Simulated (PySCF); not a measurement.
FK, charge +1, quartet, at the geometry of the source list (a state made from the parent by changing its charge; the spin is typed, not shown lowest).

Input for PySCF:
```python
from pyscf import gto, scf

mol = gto.Mole()
mol.atom = '''
    K    -0.539800   -0.445200   -0.729200
    F     0.539800    0.445200    0.729200
'''
mol.basis = '6-311g**'
mol.charge = 1
mol.spin = 3
mol.verbose = 4
mol.build()

mf = scf.UHF(mol)
mf.kernel()
```

Question: What does this run give for the number of basis functions, nuclear repulsion energy, Mulliken (on the basis functions themselves) charges in atom order?

Answer: 
```yaml
number_of_basis_functions: 57
nuclear_repulsion_energy: 44.7699 Eh
Mulliken (on the basis functions themselves) charges in atom order: K1 0.05, F2 0.95
```

The charges belong to a highly excited state, close to a neutral K atom beside F⁺. The ground state of this cation is a doublet, close to K⁺ beside a neutral F atom, so the positive fluorine here comes from the quartet spin that was set.
